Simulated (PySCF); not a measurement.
C5H10ClSi (doublet state).
Cartesian coordinates in Å at the GFN2-xTB level; atoms count from 1:
```
atom  x, y, z in Å
C1    -2.511   -0.092    0.253
C2    -1.391    0.069   -0.613
C3    -0.270   -0.978   -0.544
C4     0.979   -0.081   -0.644
C5     2.115   -0.494    0.264
Cl6    3.367    0.779    0.291
Si7   -0.008    1.495   -0.201
H8    -3.423    0.449    0.079
H9    -2.403   -0.587    1.200
H10   -1.698    0.263   -1.642
H11   -0.339   -1.733   -1.328
H12   -0.296   -1.487    0.420
H13    1.349   -0.056   -1.672
H14    2.605   -1.410   -0.071
H15    1.779   -0.616    1.294
H16    0.019    1.855    1.211
H17    0.120    2.635   -1.098
```

The hyperfine couplings belong to this conformer and change with its torsions.

Identity: `[CH2][C@@H]1C[C@H](CCl)[SiH2]1` [radical].

Theory: UKS B3LYP, pcH-1 on C Cl H Si, non-relativistic, mean-field spin-orbit, GIAO (PySCF). One conformer (not necessarily the lowest) at the GFN2-xTB geometry, without solvent, vibrations or thermal averaging. Couplings are sensitive to structure, and on GFN2-xTB geometries they can be far from those on DFT ones. The SCF solution wasn't tested for stability.

**Question.** Break the g tensor into its mass correction, gauge correction and orbital-Zeeman/spin–orbit terms.

**Answer.** 
```tsv
Δg (ppm)	1	2	3
relativistic mass correction	-149	-149	-149
gauge correction	12	9	30
orbital Zeeman/spin–orbit	-121	294	432
total	-258	155	313
```

So g = 2.00206, 2.00247, 2.00263 and g_iso = 2.00239; the tensor is rhombic: the two nearest values differ by 28 % of g3 − g1. 

**Question.** At 9.455 GHz, how far is the centre of the isotropic spectrum from where a free electron (g = 2.002319) resonates?

**Answer.** B = hν/(g μB) with μB/h = 13.99624 MHz/mT gives 337.38 mT for the free electron and 337.37 mT at g_iso, 0.01 mT lower.

**Question.** What effective moment and Curie constant follow for a powder?

**Answer.** With the mean of g² = 4.0096 and S(S+1) = 0.75: μ_eff = √(⟨g²⟩S(S+1)) = 1.734 μB and χT = 0.12505·⟨g²⟩·S(S+1) = 0.376 cm³ K/mol (cgs; spin-Hamiltonian part alone).

**Question.** In a frozen sample, at which fields do the three g values resonate at 9.5, 34, 94 and 263 GHz (hyperfine left aside), and which band first spreads them over more than twice a line width of 0.5 mT?

**Answer.** 
| band | GHz | B(g3) mT | B(g2) mT | B(g1) mT | spread mT |
| --- | --- | --- | --- | --- | --- |
| X | 9.5 | 338.93 | 338.96 | 339.03 | 0.10 |
| Q | 34.0 | 1213.02 | 1213.11 | 1213.36 | 0.35 |
| W | 94.0 | 3353.63 | 3353.89 | 3354.59 | 0.96 |
| J | 263.0 | 9383.03 | 9383.77 | 9385.71 | 2.68 |

The spread grows in proportion to the frequency. J band is the first where it exceeds 1.0 mT.

Largest spin populations (Mulliken): C1 (+0.96), Si7 (+0.16) and C2 (-0.10). The angles at C1 add up to 358.8°, so it is planar; its axial dipolar tensor and the negative couplings of its protons fit spin in a p orbital normal to that plane.

The HOMO–LUMO gaps are 4.68 eV among the α and 6.37 eV among the β orbitals.

On one thread of an Arm Neoverse V1 (shared host), this took 1.9 min of wall time (grids of density and orbitals included) and 0.98 GiB of memory at its peak.
